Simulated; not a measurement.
Species: Ba. Configuration: [Xe] 6s2 (the NIST ground configuration). Calculated with a radial shooting solver on a logarithmic mesh with Libxc functionals: scalar-relativistic Kohn-Sham, revPBE, spin-polarised, spherical densities, finite nucleus; Fermi nuclear charge, rms radius 4.8378 fm.

Unscreened Slater integrals over Kohn-Sham orbitals (cm^-1). They are taken over the spin-up orbitals.

| integral | value |
|---|---|
| F0(6s,6s) | 41077 |
| F0(6s,5p) | 51355 |
| G1(6s,5p) | 3537.1 |
| F0(6s,5s) | 52065 |
| G0(6s,5s) | 1879.9 |
| F0(6s,4d) | 54179 |
| G2(6s,4d) | 1212.5 |
| F0(5p,5p) | 103120 |
| F2(5p,5p) | 55563 |
| F0(5p,5s) | 110590 |
| G1(5p,5s) | 73766 |
| F0(5p,4d) | 129110 |
| F2(5p,4d) | 36395 |
| G1(5p,4d) | 10537 |
| G3(5p,4d) | 10118 |
| F0(5s,5s) | 120440 |
| F0(5s,4d) | 147220 |
| G2(5s,4d) | 16707 |
| F0(4d,4d) | 247170 |
| F2(4d,4d) | 125800 |
| F4(4d,4d) | 83976 |

Run time: the calculation behind this took 0.2 s of wall time on one thread (processor not recorded).
